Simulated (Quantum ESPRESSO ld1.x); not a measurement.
All-electron atom: U in [Rn] 5f4 7s2 (not the ground configuration). Method: scalar-relativistic Kohn-Sham, LDA (Slater exchange, Perdew-Wang correlation), spin-polarised, spherical densities, point nucleus; open shells are filled with parallel spins first; computed with ld1.x of Quantum ESPRESSO 7.5.

X-ray form factor f0, the Fourier transform of the density (f0(0) = 92):

sin(theta)/lambda (1/angstrom)  f0 (electrons)
0.05                                    90.280
0.1                                     86.342
0.15                                    81.804
0.2                                     77.237
0.25                                    72.811
0.3                                     68.657
0.4                                     61.393
0.5                                     55.359
0.6                                     50.201
0.8                                     41.798
1                                       35.390
1.25                                    29.198
1.5                                     24.278
2                                       17.607

Timing: the run behind this took 1.1 s of wall time on one thread (processor not recorded).
